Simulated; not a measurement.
Reactions of `BC(O)=[Se]`.

Gas-phase electronic energies from the program, PBE0-D4/def2-TZVP geometries. CCSD(T)/CBS adds triple-zeta CCSD(T) − MP2 to the extrapolated MP2 energy (def2 sets, frozen cores). This one scheme is used for every species. Functionals use def2-TZVPP. For Br, Ge, Se outer-core shells are correlated without core-valence functions, which leaves a few kJ/mol of doubt a bond. Scalar relativity is left out up to krypton. Each species was taken in one conformer, which may not be the lowest. Close contacts that the SMILES don't draw, and that count in the energies: Se···B 2.31 Å in `BC(O)=[Se]`; H···Al 1.92 Å in `B[S][Al]([F])[F]`; Se···B 2.31 Å in `BC(=[Se])[SiH2]S`; Se···B 2.27 Å in `BC(N)=[Se]`.

```tsv
reaction	ωB97X-V (kcal/mol)	MP2/CBS(def2) (kcal/mol)
`BC(O)=[Se]` + `OCOCO` → `BCOCO` + `OC(O)=[Se]`	-9.1	-5.4
`BC(O)=[Se]` + `N=C[SiH3]` → `B[SiH2]C=N` + `OC=[Se]`	15.9	18.8
`BC(O)=[Se]` + `[F][Al]([F])[SH]` → `B[S][Al]([F])[F]` + `OC=[Se]`	-10.7	-11.4
`BC(O)=[Se]` + `[SiH3]S` → `BC(=[Se])[SiH2]S` + H₂O	-3.8	-12.1
`BC(O)=[Se]` + NH₃ → `BC(N)=[Se]` + H₂O	-14.8	-16.2
`BC(O)=[Se]` + H₂ → `OC=[Se]` + BH₃	7.5	10.3
`BC(O)=[Se]` + `OB1CO1` → `BOB1CO1` + `OC=[Se]`	-16.7	-15.5
`BC(O)=[Se]` + `C[SiH](O)Br` → `BO[SiH](C)Br` + `OC=[Se]`	-21.4	-20.0
`BC(O)=[Se]` + `O[SiH](O)[SiH3]` → `BO[SiH](O)[SiH3]` + `OC=[Se]`	-21.7	-20.2
`BC(O)=[Se]` + `C[NH][GeH3]` → `B[N](C)[GeH3]` + `OC=[Se]`	-25.8	-25.8
```

(1) Give the CCSD(T)/CBS values in the same order. (Estimate.)

Largest T1 diagnostic: 0.019, for `BC(O)=[Se]`.

## Answers

(1) Computed: -5.6, 16.5, -11.6, -10.4, -15.2, 8.5, -16.5, -21.0, -21.2, -26.2 kcal/mol.

Wall times of runs on species here (2 to 12 atoms): PBE0-D4/def2-TZVPP single point (24 runs), 0.05 to 4.4 s each on 2 to 4 threads; PBE0-D4/def2-TZVP vibrational analysis (20 runs), 0.15 s to 3 min each on 2 to 4 threads, plus one NVIDIA H100 GPU for 2 of the runs. They ran on various AMD EPYC, Arm Neoverse and Intel Xeon processors (where recorded). Some hosts and some GPUs were shared with other jobs. The program was a development build.
